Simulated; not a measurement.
Calculated with an electronic-structure code (gas phase, PBE0-D4/def2-TZVP geometries, no zero-point term in ΔE). CCSD(T)/CBS is the MP2 limit (def2-TZVPP, def2-QZVPP) plus CCSD(T) − MP2 in def2-TZVPP, frozen cores. This one scheme is used for every species. One conformer a species, not always the lowest. Close contacts that the SMILES don't draw, and that count in the energies: H···Al 1.82 Å in `[AlH2][SiH2][O][AlH][SiH3]`.

`C=[N][AlH][SiH3]` + `O[SiH2][AlH2]` → `[AlH2][SiH2][O][AlH][SiH3]` + `C=N`  (ligand exchange at the Al–N bond)

```
                     species  CCSD(T)/CBS(def2) energy (Eh)
          `C=[N][AlH][SiH3]`                     -627.43666
             `O[SiH2][AlH2]`                     -609.28590
`[AlH2][SiH2][O][AlH][SiH3]`                    -1142.24963
                       `C=N`                      -94.52360
```

(1) Work out ΔE.

(2) What do rigid-rotor, harmonic-oscillator terms from PBE0-D4/def2-TZVP frequencies (298.15 K, 1 bar) make of the CCSD(T)/CBS value? (Best estimate.)

Largest T1 diagnostic among the species: 0.015.

## Answers

(1) ΔE = (-1142.24963) + (-94.52360) − (-627.43666) − (-609.28590) = -0.05067 Eh = -133.0 kJ/mol.

(2) The calculation gave: ΔZPE = +11.2 kJ/mol, ΔH = -126.7 kJ/mol, ΔS = -73 J/(mol·K), ΔG = -104.9 kJ/mol. Modes under 50 cm⁻¹ make the entropy rough.

At CCSD(T), def2-SVP lies +13.1 kJ/mol from the extrapolated value and def2-TZVPP +2.2 kJ/mol. In def2-TZVPP, CCSD(T) changes the Hartree–Fock value by −57.4 kJ/mol (the triples alone add −9.0 kJ/mol) and MP2 changes it by −57.9 kJ/mol.

Wall-clock times of runs on species here (5 to 13 atoms): CCSD(T)/def2-SVP single point (4 runs), 0.6 to 7 s each on 2 to 4 threads; CCSD(T)/def2-QZVPP single point, 21 s on 2 threads; PBE0-D4/def2-TZVP relaxation (4 runs), 8.5 s to 3.9 min each on 2 to 4 threads; PBE0-D4/def2-TZVP vibrational analysis (4 runs), 11 s to 5 min each on 2 to 4 threads. They ran on Arm Neoverse N1 or Intel Xeon 6975P-C (where recorded). Some hosts were shared with other jobs. The program was a development build.
